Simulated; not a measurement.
Reactions of `CC=CBN`.

Program: an electronic-structure code. Geometries: PBE0-D4/def2-TZVP. ΔE: electronic, gas phase. CBS: MP2 limit from def2 TZ/QZ plus the TZ coupled-cluster correction, frozen cores. This one scheme is used for every species, atoms too. Double bonds are as drawn, so ΔE can hold a change between cis and trans. DFT in def2-TZVPP. Open shells (•) are unrestricted, without spin–orbit coupling. Spin–orbit coupling would lower the free atoms: a little for B, C. Each species was taken in one conformer, which may not be the lowest.

| reaction | PBE0-D4 (kJ/mol) | CCSD/CBS(def2) (kJ/mol) | HF/CBS(def2) (kJ/mol) | r2SCAN-D4 (kJ/mol) | CCSD(T)/CBS(def2) (kJ/mol) |
| --- | --- | --- | --- | --- | --- |
| `C/C=C\BN` + `CNC` → `CN(C)BN` + `C=CC` | -82 | -85 | -83 | -83 | -85 |
| `C/C=C\BN` → B• + 3 C• + 8 H• + N• | 5282 | 5157 | 3929 | 5257 | 5227 |
| `C/C=C\BN` → `CN1CBC1` | 246 | 261 | 271 | 260 | 262 |
| `C/C=C\BN` + `N=CO` → `N=COBN` + `C=CC` | -82 | -90 | -99 | -84 | -89 |
| `C/C=C\BN` + HCl → `C/C=C\BCl` + NH₃ | 31 | 32 | 29 | 29 | 31 |
| `C/C=C\BN` + `CC[SiH3]` → `CBN` + `C/C=C\C[SiH3]` | -4 | -3 | 3 | -3 | -3 |
| `C/C=C\BN` → `CC1(C)BN1` | 134 | 148 | 171 | 142 | 146 |
| `C/C=C\BN` + H₂ → `B/C=C/C` + NH₃ | 108 | 101 | 81 | 112 | 106 |

Largest T1 diagnostic: 0.014, for `N=COBN`.

Wall-clock times of runs on species here (2 to 15 atoms): PBE0-D4/def2-TZVPP single point (16 runs), 0.05 to 3.7 s each; CCSD(T)/def2-TZVPP single point (16 runs), 0.1 s to 6.8 min each. They ran on 2 to 4 threads of various AMD EPYC, Arm Neoverse and Intel Xeon processors (where recorded). Some hosts were shared with other jobs. The program was a development build.
